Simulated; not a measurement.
## Nudged elastic band run: CH₉BN₂

Input:

```yaml
crystal:
  periodic: [false, false, false]
  atoms:
    - { symbol: B, position_ang: [-0.023568, -0.512931, -0.272037] }
    - { symbol: H, position_ang: [-0.076732, -1.072684, 0.789557] }
    - { symbol: C, position_ang: [1.361027, -0.182203, -0.952785] }
    - { symbol: H, position_ang: [1.957104, -1.096587, -1.079932] }
    - { symbol: H, position_ang: [1.280804, 0.304991, -1.933422] }
    - { symbol: H, position_ang: [1.959452, 0.471965, -0.302694] }
    - { symbol: "N", position_ang: [-1.245038, -0.164672, -0.864076] }
    - { symbol: H, position_ang: [-2.143338, -0.384594, -0.455928] }
    - { symbol: H, position_ang: [-1.315751, 0.291855, -1.765151] }
    - { symbol: "N", position_ang: [-0.466013, 2.593576, 1.407458] }
    - { symbol: H, position_ang: [-0.850255, 1.93743, 0.726721] }
    - { symbol: H, position_ang: [0.440057, 2.880849, 1.038448] }
    - { symbol: H, position_ang: [-0.262648, 2.041006, 2.240443] }
basis:
  gaussian: { orbitals: "6-31G*" }
hamiltonian:
  xc: b3lyp
neb:
  order_check: false
  images: 5
  f_tol: 0.03
  max_iterations: 60
  final_atoms:
    - { symbol: B, position_ang: [-0.10212809, 0.60673016, -0.64231744] }
    - { symbol: H, position_ang: [-0.15574945, 0.45479326, 3.58109733] }
    - { symbol: C, position_ang: [1.33368073, 0.0815046, -1.08932004] }
    - { symbol: H, position_ang: [1.36121321, -1.01160561, -1.18626949] }
    - { symbol: H, position_ang: [1.61150046, 0.4906082, -2.07085326] }
    - { symbol: H, position_ang: [2.12765803, 0.36527427, -0.38776991] }
    - { symbol: "N", position_ang: [-1.27278816, 0.02393156, -1.20079192] }
    - { symbol: H, position_ang: [-1.2344029, -0.75072893, -1.8449948] }
    - { symbol: H, position_ang: [-2.21534329, 0.30701898, -0.97369146] }
    - { symbol: "N", position_ang: [-0.20618354, 1.66796966, 0.30388543] }
    - { symbol: H, position_ang: [-1.07554586, 2.1082257, 0.57099363] }
    - { symbol: H, position_ang: [0.60683916, 2.14512886, 0.66207403] }
    - { symbol: H, position_ang: [-0.16364929, 0.6191503, 2.85455988] }
  initial_path:
    images:
      - { positions_ang: [[-0.023568, -0.512931, -0.272037], [-0.076732, -1.072684, 0.789557], [1.361027, -0.182203, -0.952785], [1.957104, -1.096587, -1.079932], [1.280804, 0.304991, -1.933422], [1.959452, 0.471965, -0.302694], [-1.245038, -0.164672, -0.864076], [-2.143338, -0.384594, -0.455928], [-1.315751, 0.291855, -1.765151], [-0.466013, 2.593576, 1.407458], [-0.850255, 1.93743, 0.726721], [0.440057, 2.880849, 1.038448], [-0.262648, 2.041006, 2.240443]] }
      - { positions_ang: [[-0.01570678, -0.34171253, -0.18017016], [-0.04988438, -0.71164332, 1.04088074], [1.36856458, -0.1231313, -0.90179957], [1.87551349, -1.08185767, -1.04136663], [1.26885861, 0.36896152, -1.88230638], [2.02461672, 0.4934647, -0.27290644], [-1.27808869, -0.11095418, -0.8320889], [-2.09996694, -0.52938222, -0.52485869], [-1.40865352, 0.46424332, -1.64384653], [-0.38705412, 2.31064402, 1.13045222], [-0.95348857, 2.03546155, 0.62916772], [0.48349517, 2.67302883, 1.04138127], [-0.21310457, 1.66087828, 2.01406337]] }
      - { positions_ang: [[-0.00784557, -0.17049407, -0.08830332], [-0.02303675, -0.35060263, 1.29220448], [1.37610217, -0.0640596, -0.85081414], [1.79392298, -1.06712833, -1.00280127], [1.25691321, 0.43293204, -1.83119076], [2.08978144, 0.5149644, -0.24311889], [-1.31113937, -0.05723636, -0.8001018], [-2.05659589, -0.67417043, -0.59378937], [-1.50155603, 0.63663164, -1.52254206], [-0.30809524, 2.02771203, 0.85344643], [-1.05672213, 2.13349311, 0.53161443], [0.52693333, 2.46520866, 1.04431453], [-0.16356114, 1.28075055, 1.78768374]] }
      - { positions_ang: [[1.565e-05, 0.0007244, 0.00356353], [0.00381087, 0.01043805, 1.54352822], [1.38363975, -0.0049879, -0.79982871], [1.71233247, -1.052399, -0.9642359], [1.24496782, 0.49690255, -1.78007514], [2.15494616, 0.5364641, -0.21333133], [-1.34419006, -0.00351854, -0.7681147], [-2.01322483, -0.81895865, -0.66272006], [-1.59445855, 0.80901997, -1.40123759], [-0.22913636, 1.74478005, 0.57644065], [-1.1599557, 2.23152466, 0.43406115], [0.5703715, 2.25738849, 1.0472478], [-0.11401771, 0.90062283, 1.5613041]] }
      - { positions_ang: [[-0.03403226, 0.20272632, -0.21173013], [-0.0493759, 0.15855645, 2.22271792], [1.36698674, 0.02384293, -0.89632582], [1.59529272, -1.0388012, -1.0382471], [1.36714537, 0.49480443, -1.87700118], [2.14585012, 0.47940082, -0.27147753], [-1.32038943, 0.0056315, -0.91234044], [-1.75361752, -0.79621541, -1.05681164], [-1.80142013, 0.6416863, -1.25872221], [-0.22148542, 1.71917658, 0.48558891], [-1.13181909, 2.19042501, 0.47970531], [0.58252739, 2.21996861, 0.91885654], [-0.13056157, 0.80679865, 1.99238936]] }
      - { positions_ang: [[-0.06808018, 0.40472824, -0.42702378], [-0.10256267, 0.30667485, 2.90190763], [1.35033373, 0.05267376, -0.99282293], [1.47825296, -1.0252034, -1.11225829], [1.48932292, 0.49270632, -1.97392722], [2.13675407, 0.42233755, -0.32962372], [-1.29658879, 0.01478153, -1.05656618], [-1.49401021, -0.77347217, -1.45090322], [-2.00838171, 0.47435264, -1.11620684], [-0.21383448, 1.69357312, 0.39473717], [-1.10368248, 2.14932535, 0.52534947], [0.59468327, 2.18254873, 0.79046529], [-0.14710543, 0.71297448, 2.42347462]] }
      - { positions_ang: [[-0.10212809, 0.60673016, -0.64231744], [-0.15574945, 0.45479326, 3.58109733], [1.33368073, 0.0815046, -1.08932004], [1.36121321, -1.01160561, -1.18626949], [1.61150046, 0.4906082, -2.07085326], [2.12765803, 0.36527427, -0.38776991], [-1.27278816, 0.02393156, -1.20079192], [-1.2344029, -0.75072893, -1.8449948], [-2.21534329, 0.30701898, -0.97369146], [-0.20618354, 1.66796966, 0.30388543], [-1.07554586, 2.1082257, 0.57099363], [0.60683916, 2.14512886, 0.66207403], [-0.16364929, 0.6191503, 2.85455988]] }
```

Command:

```bash
$ dft run input.yaml --threads 1 --pin off --max-ram 2048MiB --backend cpu --events-out ev --progress --plain --runs-dir out
```

Output, in part (warnings, iteration lines, the closing report on the highest movable image, with atoms numbered from 0):

```
NEB end point (image 0): max|allowed force component| = 2.675e-2 eV/Å (the criterion of neb.relax_end_points is 1.000e-2)
NEB end point (image 6): max|allowed force component| = 6.484e-3 eV/Å (the criterion of neb.relax_end_points is 1.000e-2)
NEB iter   1: max|band force component| = 1.609e1 eV/Å  barrier→ = 4.2978 eV  barrier← = 4.8896 eV  Δτ_max = 0.2000 Å  (170 SCF iters)
NEB iter   2: max|band force component| = 4.872e0 eV/Å  barrier→ = 2.6066 eV  barrier← = 3.1985 eV  Δτ_max = 0.2000 Å  (141 SCF iters)
NEB iter   3: max|band force component| = 1.983e0 eV/Å  barrier→ = 2.0925 eV  barrier← = 2.6843 eV  Δτ_max = 0.2000 Å  (137 SCF iters)
NEB iter   4: max|band force component| = 2.180e0 eV/Å  barrier→ = 1.9547 eV  barrier← = 2.5465 eV  Δτ_max = 0.1030 Å  (133 SCF iters)
NEB iter   5: max|band force component| = 5.955e-1 eV/Å  barrier→ = 1.8760 eV  barrier← = 2.4679 eV  Δτ_max = 0.1997 Å  (126 SCF iters)
NEB iter   6: max|band force component| = 9.876e-1 eV/Å  barrier→ = 1.8614 eV  barrier← = 2.4532 eV  Δτ_max = 0.0994 Å  (129 SCF iters)
NEB iter   7: max|band force component| = 5.452e-1 eV/Å  barrier→ = 1.8031 eV  barrier← = 2.3949 eV  Δτ_max = 0.0984 Å  (120 SCF iters)
NEB iter   8: max|band force component| = 1.024e0 eV/Å  barrier→ = 1.5723 eV  barrier← = 2.1642 eV  Δτ_max = 0.0499 Å  (117 SCF iters)
NEB iter   9: max|band force component| = 9.903e-1 eV/Å  barrier→ = 1.4354 eV  barrier← = 2.0273 eV  Δτ_max = 0.0922 Å  (115 SCF iters)
NEB iter  10: max|band force component| = 9.498e-1 eV/Å  barrier→ = 1.2472 eV  barrier← = 1.8390 eV  Δτ_max = 0.0976 Å  (117 SCF iters)
NEB iter  11: max|band force component| = 1.326e0 eV/Å  barrier→ = 1.1025 eV  barrier← = 1.6944 eV  Δτ_max = 0.0425 Å  (114 SCF iters)
NEB iter  12: max|band force component| = 7.126e-1 eV/Å  barrier→ = 1.0300 eV  barrier← = 1.6218 eV  Δτ_max = 0.0973 Å  (117 SCF iters)
NEB iter  13: max|band force component| = 5.133e-1 eV/Å  barrier→ = 0.8867 eV  barrier← = 1.4785 eV  Δτ_max = 0.1925 Å  (119 SCF iters)
NEB iter  14: max|band force component| = 5.441e-1 eV/Å  barrier→ = 0.6617 eV  barrier← = 1.2535 eV  Δτ_max = 0.1904 Å  (127 SCF iters)
NEB iter  15: max|band force component| = 4.475e-1 eV/Å  barrier→ = 0.4833 eV  barrier← = 1.0752 eV  CI = image 3  Δτ_max = 0.1903 Å  (124 SCF iters)
NEB iter  16: max|band force component| = 2.304e0 eV/Å  barrier→ = 0.6494 eV  barrier← = 1.2412 eV  CI = image 3  Δτ_max = 0.0974 Å  (126 SCF iters)
NEB iter  17: max|band force component| = 2.350e0 eV/Å  barrier→ = 0.6083 eV  barrier← = 1.2002 eV  CI = image 3  Δτ_max = 0.1932 Å  (117 SCF iters)
NEB iter  18: max|band force component| = 2.810e0 eV/Å  barrier→ = 0.6095 eV  barrier← = 1.2013 eV  CI = image 3  Δτ_max = 0.1964 Å  (124 SCF iters)
NEB iter  19: max|band force component| = 3.052e0 eV/Å  barrier→ = 0.6550 eV  barrier← = 1.2468 eV  CI = image 3  Δτ_max = 0.1946 Å  (125 SCF iters)
NEB iter  20: max|band force component| = 3.167e0 eV/Å  barrier→ = 0.7106 eV  barrier← = 1.3024 eV  CI = image 3  Δτ_max = 0.1974 Å  (121 SCF iters)
NEB iter  21: max|band force component| = 2.654e0 eV/Å  barrier→ = 0.8047 eV  barrier← = 1.3965 eV  CI = image 4  Δτ_max = 0.2000 Å  (126 SCF iters)
NEB iter  22: max|band force component| = 1.638e0 eV/Å  barrier→ = 0.7231 eV  barrier← = 1.3150 eV  CI = image 4  Δτ_max = 0.2000 Å  (127 SCF iters)
NEB iter  23: max|band force component| = 1.492e0 eV/Å  barrier→ = 0.5577 eV  barrier← = 1.1495 eV  CI = image 4  Δτ_max = 0.1993 Å  (127 SCF iters)
NEB iter  24: max|band force component| = 1.210e0 eV/Å  barrier→ = 0.5166 eV  barrier← = 1.1085 eV  CI = image 2  Δτ_max = 0.1977 Å  (127 SCF iters)
NEB iter  25: max|band force component| = 1.560e0 eV/Å  barrier→ = 0.8538 eV  barrier← = 1.4457 eV  CI = image 4  Δτ_max = 0.2000 Å  (126 SCF iters)
NEB iter  26: max|band force component| = 1.678e0 eV/Å  barrier→ = 0.6329 eV  barrier← = 1.2247 eV  CI = image 4  Δτ_max = 0.1980 Å  (125 SCF iters)
NEB iter  27: max|band force component| = 1.895e0 eV/Å  barrier→ = 0.4931 eV  barrier← = 1.0850 eV  CI = image 2  Δτ_max = 0.1864 Å  (123 SCF iters)
NEB iter  28: max|band force component| = 1.877e0 eV/Å  barrier→ = 0.7601 eV  barrier← = 1.3519 eV  CI = image 4  Δτ_max = 0.1983 Å  (128 SCF iters)
NEB iter  29: max|band force component| = 2.305e0 eV/Å  barrier→ = 0.7614 eV  barrier← = 1.3532 eV  CI = image 4  Δτ_max = 0.2000 Å  (124 SCF iters)
NEB iter  30: max|band force component| = 2.289e0 eV/Å  barrier→ = 0.9839 eV  barrier← = 1.5758 eV  CI = image 4  Δτ_max = 0.1993 Å  (128 SCF iters)
NEB iter  31: max|band force component| = 2.418e0 eV/Å  barrier→ = 1.7487 eV  barrier← = 2.3406 eV  CI = image 4  Δτ_max = 0.1987 Å  (129 SCF iters)
NEB iter  32: max|band force component| = 2.451e0 eV/Å  barrier→ = 1.7501 eV  barrier← = 2.3419 eV  CI = image 4  Δτ_max = 0.1993 Å  (120 SCF iters)
NEB iter  33: max|band force component| = 2.310e0 eV/Å  barrier→ = 1.6621 eV  barrier← = 2.2539 eV  CI = image 4  Δτ_max = 0.2000 Å  (120 SCF iters)
NEB iter  34: max|band force component| = 1.725e0 eV/Å  barrier→ = 1.7736 eV  barrier← = 2.3654 eV  CI = image 4  Δτ_max = 0.1997 Å  (126 SCF iters)
NEB iter  35: max|band force component| = 1.122e0 eV/Å  barrier→ = 1.8899 eV  barrier← = 2.4817 eV  CI = image 4  Δτ_max = 0.1994 Å  (121 SCF iters)
NEB iter  36: max|band force component| = 9.636e-1 eV/Å  barrier→ = 1.9392 eV  barrier← = 2.5311 eV  CI = image 4  Δτ_max = 0.1377 Å  (121 SCF iters)
NEB iter  37: max|band force component| = 7.355e-1 eV/Å  barrier→ = 1.8220 eV  barrier← = 2.4138 eV  CI = image 4  Δτ_max = 0.1992 Å  (118 SCF iters)
NEB iter  38: max|band force component| = 5.036e-1 eV/Å  barrier→ = 1.7985 eV  barrier← = 2.3903 eV  CI = image 4  Δτ_max = 0.1439 Å  (125 SCF iters)
NEB iter  39: max|band force component| = 3.179e-1 eV/Å  barrier→ = 1.7739 eV  barrier← = 2.3657 eV  CI = image 4  Δτ_max = 0.0904 Å  (119 SCF iters)
NEB iter  40: max|band force component| = 1.085e-1 eV/Å  barrier→ = 1.7529 eV  barrier← = 2.3448 eV  CI = image 4  Δτ_max = 0.0260 Å  (116 SCF iters)
NEB iter  41: max|band force component| = 7.775e-2 eV/Å  barrier→ = 1.7521 eV  barrier← = 2.3439 eV  CI = image 4  Δτ_max = 0.0112 Å  (114 SCF iters)
NEB iter  42: max|band force component| = 3.739e-2 eV/Å  barrier→ = 1.7514 eV  barrier← = 2.3432 eV  CI = image 4  Δτ_max = 0.0117 Å  (106 SCF iters)
NEB iter  43: max|band force component| = 2.210e-2 eV/Å  barrier→ = 1.7510 eV  barrier← = 2.3429 eV  CI = image 4  Δτ_max = 0.0000 Å  (228 SCF iters)
Total energy: -4839.70508370 eV, -177.8558813561 hartree
Atom 0 at    -0.118041     0.424006    -0.076714 Å, force     0.022081     0.014184    -0.003471 eV/Å
Atom 1 at    -0.141637    -0.185226     1.292588 Å, force    -0.002388     0.004935    -0.002138 eV/Å
Atom 2 at     1.301316    -0.008706    -0.658432 Å, force    -0.010330    -0.013088     0.008993 eV/Å
Atom 3 at     1.341102    -1.078901    -0.898220 Å, force     0.002801     0.003694    -0.000678 eV/Å
Atom 4 at     1.508820     0.540628    -1.588241 Å, force    -0.002438     0.003284    -0.001878 eV/Å
Atom 5 at     2.126889     0.192166     0.036237 Å, force    -0.001941     0.002829    -0.002762 eV/Å
Atom 6 at    -1.323376     0.118338    -0.833083 Å, force     0.001519     0.005529     0.000265 eV/Å
Atom 7 at    -1.350072    -0.799161    -1.264033 Å, force    -0.002190    -0.002834     0.002994 eV/Å
Atom 8 at    -2.223410     0.307330    -0.405167 Å, force     0.000143    -0.003103     0.005478 eV/Å
Atom 9 at    -0.116807     1.873796     0.597727 Å, force    -0.001237     0.005596     0.001058 eV/Å
Atom 10 at    -0.988213     2.394873     0.562385 Å, force    -0.002383     0.004513    -0.011191 eV/Å
Atom 11 at     0.680222     2.473042     0.403393 Å, force     0.001847     0.002760    -0.001563 eV/Å
Atom 12 at    -0.081693     0.855815     1.408164 Å, force    -0.005484    -0.028299     0.004893 eV/Å
Dipole moment:    -0.181577     0.295930     0.090232 e Å
```

The run converged. The profile has 2 maxima (images 2, 4) with wells between them (image 3): this band takes more than one step, which may be the mechanism or a detour left from its start path. Neighbouring images differ by up to 2.3 eV, so the band resolves the path poorly. A vibrational analysis at the climbing image gives one clearly imaginary mode, 1592i cm⁻¹: a first-order saddle point. The orbitals stay closed-shell, which can raise the energy where a bond breaks towards radicals; this wasn't checked here.

Final band (atoms are numbered from 1 in the order of the input):

| image | path coordinate (Å) | energy (kcal/mol) | B1–H2 (Å) | N10–H13 (Å) | B1–N10 (Å) |
| --- | --- | --- | --- | --- | --- |
| 0 | 0.00 | 0.0 | 1.20 | 1.02 | 3.56 |
| 1 | 1.84 | 2.2 | 1.20 | 1.02 | 3.04 |
| 2 | 3.69 | 9.6 | 1.22 | 1.02 | 1.67 |
| 3 | 5.53 | 2.3 | 1.22 | 1.02 | 1.77 |
| 4 | 7.37 | 40.4 | 1.50 | 1.30 | 1.60 |
| 5 | 9.20 | -12.7 | 3.27 | 2.59 | 1.43 |
| 6 | 11.03 | -13.6 | 4.23 | 2.76 | 1.43 |

The run took 6.6 min on 1 thread of Intel(R) Xeon(R) 6975P-C (Granite Rapids) (shared host), peak memory 0.18 GiB.
